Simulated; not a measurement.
The cluster Ti3C3. The state is a triplet with charge 0. Geometry PBE0-D4/def2-SVP; atoms count from 1.

Cartesian coordinates in Å:
```
Ti 1.053 -0.273 1.611
Ti 0.172 1.454 0.200
Ti -0.380 -0.583 -1.628
C -0.452 -0.464 0.448
C 0.998 -0.471 -0.312
C -1.392 0.338 -0.318
```

The charge 0 triplet is spin-contaminated (final ⟨S²⟩ up to 2.25, 2.00 for a pure state). At PBE0-D4/def2-TZVP a quintet of charge 0 lies 0.77 eV below the triplet, each at its own geometry. That quintet is doubtful there (⟨S²⟩ 6.38, where a pure state has 6.00). The structure comes from a short search, and lower isomers may exist.

(1) Estimate the Mulliken populations from the PBE0/def2-TZVP orbitals of the program.

(2) Where does the spin sit?

(3) And the Mayer bond orders between bonded heavy atoms (over 0.3)?

## Answers

(1) 
| atom | charge (e) | spin (α − β) | d electrons |
| --- | --- | --- | --- |
| Ti1 | 0.29 | 0.22 | 2.66 |
| Ti2 | 0.38 | 1.14 | 2.60 |
| Ti3 | 0.47 | 1.05 | 2.61 |
| C4 | -0.26 | -0.08 | – |
| C5 | -0.41 | -0.20 | – |
| C6 | -0.47 | -0.14 | – |
Mulliken values and Mayer orders depend strongly on the basis.

(2) Summed by element: Ti 2.42, C -0.42, of 2 unpaired in all. Largest on single atoms: Ti2 1.14, Ti3 1.05, Ti1 0.22.

(3) Ti1–Ti2 1.63 (2.40 Å); Ti1–Ti3 0.31 (3.56 Å); Ti1–C4 1.08 (1.91 Å); Ti1–C5 1.01 (1.93 Å); Ti2–Ti3 0.59 (2.79 Å); Ti2–C4 0.48 (2.03 Å); Ti2–C5 0.57 (2.16 Å); Ti2–C6 1.01 (1.99 Å); Ti3–C4 0.54 (2.08 Å); Ti3–C5 1.15 (1.91 Å); Ti3–C6 1.31 (1.89 Å); C4–C5 0.54 (1.64 Å); C4–C6 0.99 (1.45 Å).
